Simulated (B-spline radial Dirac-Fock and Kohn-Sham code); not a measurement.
Cf⁴⁺: non-radiative channels of the N7 vacancy

System: Cf⁴⁺, configuration [Rn] 5f8.

Model: a relativistic independent-particle model: LDA orbitals of the hole state, radiative multipoles to third order, Auger rates from the Coulomb interaction with a continuum orbital, Dirac-Fock energies. Program: a radial B-spline solver. Kinetic energies are configuration averages from the vacuum level; the two-hole energies are estimated from single-hole states.

```
transition  kinetic energy (eV)  width (meV)  share (%)
   N7-O1O6                25.82         5.79        0.9
   N7-O1O7                27.74         46.5        6.9
   N7-O3O4                47.16         60.0        8.8
   N7-O3O5                61.43          129       19.0
   N7-O2O7                107.3         41.8        6.2
   N7-O3P1                136.9         4.64        0.7
   N7-O4O5                179.4         11.2        1.6
   N7-O3P3                181.7         3.88        0.6
   N7-O3O6                189.2         9.74        1.4
   N7-O3O7                191.3         74.8       11.0
   N7-O5O5                192.4         6.65        1.0
   N7-O4P3                300.8         2.07        0.3
   N7-O4O7                310.7         65.5        9.7
   N7-O5P3                313.5         4.38        0.6
   N7-O5O6                321.5         6.70        1.0
   N7-O5O7                324.0         87.5       12.9
   N7-O7P1                398.4         8.30        1.2
   N7-O7P2                426.0         7.37        1.1
   N7-O7P3                442.8         11.8        1.7
   N7-O6O7                451.6         36.8        5.4
   N7-O7O7                453.5         38.5        5.7
```

The listed channels hold 98 % of the non-radiative rate. Summed by principal shells, of 0.678 eV in all: NOO 91.9 %, NOP 8.0 %.

Values without a named source are computed, but for edge energies of neutral atoms, which are taken from tables.
